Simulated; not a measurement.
# Molecular dynamics of BF3 + H2S

The input (input.yaml):

```yaml
crystal:
  periodic: [false, false, false]
  atoms:
    - { symbol: S, position_ang: [0.49101, 0.45665, -1.460415] }
    - { symbol: H, position_ang: [0.552624, -0.87225, -1.751099] }
    - { symbol: H, position_ang: [-0.828862, 0.509728, -1.791344] }
    - { symbol: F, position_ang: [1.105439, -0.658797, 1.395853] }
    - { symbol: B, position_ang: [-0.035553, -0.006564, 1.173943] }
    - { symbol: F, position_ang: [-0.139414, 1.276911, 1.513172] }
    - { symbol: F, position_ang: [-1.145243, -0.705578, 0.91979] }
basis:
  gaussian: { orbitals: def2-SVP }
hamiltonian:
  xc: pbe
  dispersion: d4
md:
  timestep: 0.5
  n_steps: 100
  ensemble: nvt_langevin
  temperature: 500.0
  initial_velocities: maxwell_boltzmann
  seed: 91323
  friction: 0.001
  temperature_schedule:
    - { n_steps: 25, end_temperature: 500.0 }
    - { n_steps: 75, end_temperature: 1000.0 }
```

Launched with:

```bash
$ dft run input.yaml --threads 1 --pin off --max-ram 2048MiB --backend cpu --events-out ev --progress --plain --runs-dir out
```

It starts from a relaxed structure.

Output, in part (step lines, the closing report, with atoms numbered from 0):

```
md step     0: t =     0.00 fs  T =   428.6 K (target 500.0 K)  F+E_penalty+E_count = -19676.16883487 eV  E_kin = 0.387780 eV  (24 SCF iters)
[... lines left out ...]
Total energy: -19676.04251772 eV, -723.0812256257 hartree
Atom 0 at     0.713535     0.571707    -1.695743 Å, force     0.210469     0.130663     0.220025 eV/Å
Atom 1 at     0.377871    -0.732656    -1.544269 Å, force    -0.126478    -0.130397    -0.062094 eV/Å
Atom 2 at    -0.572213     0.961426    -1.867457 Å, force    -0.199508    -0.051336    -0.051297 eV/Å
Atom 3 at     1.023413    -0.668306     1.415279 Å, force     0.274736    -0.130369    -0.127731 eV/Å
Atom 4 at    -0.134338    -0.041309     1.382055 Å, force    -0.911144    -0.126756     0.460747 eV/Å
Atom 5 at    -0.219873     1.216798     1.825076 Å, force    -0.123441    -0.492954    -0.406678 eV/Å
Atom 6 at    -1.256428    -0.761127     1.126199 Å, force     0.875366     0.801149    -0.032972 eV/Å
Dipole moment:    -0.156000    -0.073653    -0.230750 e Å
```

The steps, from the saved trajectory:

| time (fs) | T (K) | potential energy less start (eV) |
| --- | --- | --- |
| 0 | 429 | 0.000 |
| 1.5 | 409 | 0.013 |
| 3 | 393 | 0.038 |
| 4.5 | 374 | 0.063 |
| 6 | 369 | 0.085 |
| 7.5 | 356 | 0.115 |
| 9 | 299 | 0.144 |
| 10.5 | 283 | 0.159 |
| 12 | 287 | 0.166 |
| 13.5 | 271 | 0.180 |
| 15 | 250 | 0.196 |
| 16.5 | 264 | 0.196 |
| 18 | 291 | 0.177 |
| 19.5 | 304 | 0.157 |
| 21 | 326 | 0.138 |
| 22.5 | 355 | 0.116 |
| 24 | 383 | 0.094 |
| 25.5 | 392 | 0.087 |
| 27 | 372 | 0.100 |
| 28.5 | 364 | 0.116 |
| 30 | 349 | 0.120 |
| 31.5 | 323 | 0.124 |
| 33 | 292 | 0.138 |
| 34.5 | 266 | 0.159 |
| 36 | 263 | 0.170 |
| 37.5 | 232 | 0.185 |
| 39 | 207 | 0.208 |
| 40.5 | 181 | 0.222 |
| 42 | 192 | 0.218 |
| 43.5 | 206 | 0.202 |
| 45 | 224 | 0.186 |
| 46.5 | 238 | 0.170 |
| 48 | 265 | 0.148 |
| 49.5 | 293 | 0.129 |

The run went to its last step. The schedule's set-point averaged 833 K over the second half and the system 274 K, so it lags behind the ramp. A run of 0.05 ps of so small a system gives no equilibrium averages.

The same pairs are bonded in the first frame and the last. Pairs count as bonded within 1.25 times the sum of covalent radii (0.12 Å more for H–H).

Last frame:

```xyz
7
Properties=species:S:1:pos:R:3
S 0.714 0.572 -1.696
H 0.378 -0.733 -1.544
H -0.572 0.961 -1.867
F 1.023 -0.668 1.415
B -0.134 -0.041 1.382
F -0.220 1.217 1.825
F -1.256 -0.761 1.126
```

The run took 2.3 min on 1 thread of AMD EPYC 7B13 (Zen 3), on a shared host, peak memory 0.14 GiB.
